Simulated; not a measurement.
One change: `BrB1C=C1` becomes `ClB1C=C1`.

PBE0-D4/def2-TZVP geometries, multiplicity 1.

Scalar relativity is left out up to krypton.

```csv
property,`BrB1C=C1`
LUMO energy (PBE0/def2-TZVPP) / eV,-0.59
HOMO–LUMO gap (B3LYP/def2-TZVPP) / eV,6.54
HOMO energy (ωB97M-V/def2-TZVPP) / eV,-9.78
HOMO–LUMO gap (PBE0/def2-TZVPP) / eV,7.00
LUMO energy (ωB97M-V/def2-TZVPP) / eV,1.61
"ideal-gas entropy at 298 K and 1 bar (rigid rotor, harmonic PBE0-D4/def2-TZVP) / J/(mol·K)",285
```

**Question.** Give the same properties after the change, and the shifts. (An estimate is asked.)

**Answer.** The program gave:
| property | `ClB1C=C1` | shift |
| --- | --- | --- |
| LUMO energy (PBE0/def2-TZVPP) / eV | -0.55 | 0.04 |
| HOMO–LUMO gap (B3LYP/def2-TZVPP) / eV | 6.76 | 0.22 |
| HOMO energy (ωB97M-V/def2-TZVPP) / eV | -9.98 | -0.20 |
| HOMO–LUMO gap (PBE0/def2-TZVPP) / eV | 7.22 | 0.22 |
| LUMO energy (ωB97M-V/def2-TZVPP) / eV | 1.66 | 0.05 |
| ideal-gas entropy at 298 K and 1 bar (rigid rotor, harmonic PBE0-D4/def2-TZVP) / J/(mol·K) | 273 | -12 |

B3LYP here is the variant with VWN-RPA as its local correlation; programs differ in this.

Spin–orbit coupling is left out; it splits and shifts lone-pair levels of the heavy atoms by tenths of an eV.

Positive LUMOs are unbound, so they and the gaps depend on the basis.

Wall times of runs on species here (6 atoms): PBE0-D4/def2-TZVPP single point (2 runs), 2.1 to 2.6 s each; B97M-V/def2-TZVPP single point (2 runs), 6.5 to 8.5 s each; PBE0-D4/def2-TZVP relaxation (2 runs), 14 to 16 s each; PBE0-D4/def2-TZVP vibrational analysis (2 runs), 21 to 82 s each. They ran on 2 threads of Arm Neoverse V1. The hosts were shared, and the program was a development build.
